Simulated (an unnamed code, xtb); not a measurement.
# HPSSeZn: which of two isomers lies lower

We compare a, `[ZnH][S]P=[Se]`, a singlet, with b, `P1[S][Zn][Se]1`, a singlet. Both are isolated molecules in the gas phase, relaxed with PBE-D3(BJ)/def2-SVP; the shapes shown needn't be the lowest conformers.

a (Å):

```xyz
5

P     0.5498    2.0954    0.1898
S     0.9678    0.2314   -0.7672
Se    0.5026    3.6218   -1.2388
Zn    0.8672   -0.8059    1.1978
H     0.8014   -1.5375    2.5448
```

b (Å):

```xyz
5

P     0.6866    0.2069    0.8382
S    -1.2510    0.9343    0.1478
Se    1.0123   -1.7845   -0.3731
Zn   -1.1974   -1.1338   -0.6737
H     0.2371   -0.4373    2.0524
```

Problem. Which of the two would you expect CCSD(T)/def2-SVP + ΔMP2/def2-TZVPP electronic energies to favour?

Solution. Structure b; the calculation gives E(b) − E(a) = −33.3 kJ/mol.

Level by level:

| level | geometry | E(b) − E(a) (kJ/mol) | departure from the last row (kJ/mol) | job, with rough time for the two |
| --- | --- | --- | --- | --- |
| PBE-D3(BJ)/def2-SVP | PBE-D3(BJ)/def2-SVP | −29.7 | +3.6 | optimisation, 33 s |
| HF/def2-SVP | PBE-D3(BJ)/def2-SVP | −56.8 | −23.5 | part of the CCSD(T) run |
| MP2/def2-SVP | PBE-D3(BJ)/def2-SVP | −29.2 | +4.1 | part of the CCSD(T) run |
| CCSD(T)/def2-SVP | PBE-D3(BJ)/def2-SVP | −32.4 | +0.9 | single point |
| CCSD(T)/def2-SVP + ΔMP2/def2-TZVPP | PBE-D3(BJ)/def2-SVP | −33.3 |  | single point, 42 s |

As drawn, b has 1 Se–Zn, 1 P–Se, 1 P–H in place of 1 P=Se, 1 Zn–H. Structure a has no ring, b a 4-membered ring.

The levels shown agree on the order. The largest departure from CCSD(T)/def2-SVP + ΔMP2/def2-TZVPP is that of HF/def2-SVP, 23.5 kJ/mol. Levels run at GFN2-xTB geometries aren't shown. The last row adds to CCSD(T) the change of the MP2 difference between the two basis sets, here −0.9 kJ/mol.

With harmonic frequencies from PBE-D3(BJ)/def2-SVP (ideal gas, rigid rotor, one conformer each, 298.15 K, 1 atm): on the last row, ΔE + ΔZPE = −26.7, ΔH = −28.4, ΔG = −21.8 kJ/mol.

The correlated steps freeze 24 core orbitals; the filled d shell of Se is correlated; the last core shell of Zn is correlated, in a basis made for valence electrons. Mirror images aren't counted in ΔG. Programs: unnamed code; the last row on 2 threads of Arm Neoverse V1 on a shared host.

Time and hardware: 14 timed runs behind this (inputs of 5 atoms), on 2 threads of Arm Neoverse V1. The machines were shared, so the times are rough. The unnamed code was a development build.
